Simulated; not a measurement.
Correlation energies from several functionals, in hartree. Species: Cn [Rn] 5f14 6d10 7s2; Ra2+ [Rn]; Sb3+ [Kr] 4d10 5s2; Cu [Ar] 3d10 4s1. Method: non-relativistic Kohn-Sham, PBE, spin-polarised, spherical densities, point nucleus; computed with a radial shooting solver on a logarithmic mesh with Libxc functionals. Every spin shell is full or empty, so the densities are truly spherical. Functionals are evaluated on that one density, not self-consistently.

| functional | Cn | Ra2+ | Sb3+ | Cu |
|---|---|---|---|---|
| PW92 | -12.205 | -9.1254 | -4.7277 | -2.5436 |
| Wigner | -6.0869 | -4.6659 | -2.5873 | -1.5138 |
| Chachiyo | -12.085 | -9.0294 | -4.6675 | -2.5035 |
| LYP | -6.2578 | -4.7184 | -2.4954 | -1.3692 |
| P86 | -8.2945 | -6.0623 | -2.9733 | -1.5246 |
| AM05 | -11.581 | -8.6126 | -4.4068 | -2.3404 |
| SCAN | -7.4755 | -5.4160 | -2.6183 | -1.3645 |
| r2SCAN | -7.4756 | -5.4371 | -2.6337 | -1.3720 |

Time and hardware: 4 timed runs behind this took 0.18 to 0.32 s of wall time each, on one thread (processor not recorded).
